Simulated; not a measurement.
All-electron atom: Np2+ in [Hg] 5f5 6p5 7p1 (not the ground configuration). All-electron calculation, scalar-relativistic Kohn-Sham, PBEsol, spin-polarised, spherical densities, point nucleus; open shells are filled with parallel spins first (spin-orbit coupling, left out, can overturn this in heavy ions). Program: a radial shooting solver on a logarithmic mesh with Libxc functionals.

Unscreened Slater integrals over Kohn-Sham orbitals (eV). They are taken over the spin-up orbitals. Empty in this configuration: 7s.

\begin{tabular}{lr}
integral & value \\ \hline
F0(7p,7p) & 5.7375 \\
F2(7p,7p) & 3.2119 \\
F0(7p,5f) & 7.2709 \\
F2(7p,5f) & 1.5320 \\
G2(7p,5f) & 0.41926 \\
G4(7p,5f) & 0.38048 \\
F0(7p,6p) & 7.1012 \\
F2(7p,6p) & 1.9266 \\
G0(7p,6p) & 0.34342 \\
G2(7p,6p) & 0.48522 \\
F0(7p,6s) & 7.2494 \\
G1(7p,6s) & 0.62853 \\
F0(7p,7s) & 6.2974 \\
G1(7p,7s) & 3.6400 \\
F0(5f,5f) & 17.981 \\
F2(5f,5f) & 8.8386 \\
F4(5f,5f) & 5.7164 \\
F6(5f,5f) & 4.1745 \\
F0(5f,6p) & 15.283 \\
F2(5f,6p) & 7.0912 \\
G2(5f,6p) & 5.1027 \\
G4(5f,6p) & 3.7084 \\
F0(5f,6s) & 17.334 \\
G3(5f,6s) & 5.8102 \\
F0(5f,7s) & 8.9676 \\
G3(5f,7s) & 0.70748 \\
F0(6p,6p) & 13.946 \\
F2(6p,6p) & 7.6543 \\
F0(6p,6s) & 15.190 \\
G1(6p,6s) & 9.4856 \\
F0(6p,7s) & 8.6989 \\
G1(6p,7s) & 0.94937 \\
F0(6s,6s) & 17.027 \\
F0(6s,7s) & 8.9314 \\
G0(6s,7s) & 0.41896 \\
F0(7s,7s) & 7.2175 \\
\end{tabular}

Derived for the open shells (J is the average intra-shell exchange parameter used in DFT+U). 5f: F4/F2 = 0.647, F6/F2 = 0.472, J = (286 F2 + 195 F4 + 250 F6)/6435 = 0.7282 eV. 6p: J = F2/5 = 1.531 eV. 7p: J = F2/5 = 0.6424 eV.

The calculation behind this took 0.44 s (wall time) on one thread (processor not recorded).
